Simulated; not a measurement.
The numbers below are computed, except where a source is named.
Task: Excited configurations of neutral californium: one electron is placed in a higher orbital outside [Rn] 5f10 7s1. The ground configuration is [Rn] 5f10 7s2. Code: a radial shooting solver on a logarithmic mesh with Libxc functionals. Model: scalar-relativistic Kohn-Sham, BLYP, spin-polarised, spherical densities, finite nucleus; open shells are filled with parallel spins first (spin-orbit coupling, left out, can overturn this in heavy ions); Fermi nuclear charge, rms radius 5.84 fm (estimated from 0.836 A^(1/3) + 0.57 fm). Excitation = E - E(ground); binding = E(ion) - E, where the ion is the core of charge +1; n* = 1/sqrt(2 binding) in atomic units, and the quantum defect is n - n*.

| outer orbital | excitation (eV) | binding (eV) | n* | quantum defect | eigenvalue (eV) | <r> (bohr) |
|---|---|---|---|---|---|---|
| 7p | 2.884 | 3.453 | 1.985 | 5.015 | -1.687 | 5.725 |
| 7d | 4.951 | 1.386 | 3.133 | 3.867 | -0.653 | 12.15 |

Estimate the row for 6d.

Result: excitation (eV) 2.703; binding (eV) 3.634; n* 1.935; quantum defect 4.065; eigenvalue (eV) -0.929; <r> (bohr) 3.965. The Delta-SCF ionisation energy is 6.337 eV (NIST Atomic Spectra Database: 6.282 eV, measured). Self-interaction in the functional shifts the binding energies and quantum defects, so they are the method's values and not measured ones. Open shells are spherical and high-spin; term and fine-structure splittings are not resolved. Spin-orbit splitting is averaged out at the scalar-relativistic level.

Timing: 5 timed runs behind this took 0.45 to 1.1 s of wall time each (median 0.54 s), on one thread (processor not recorded).
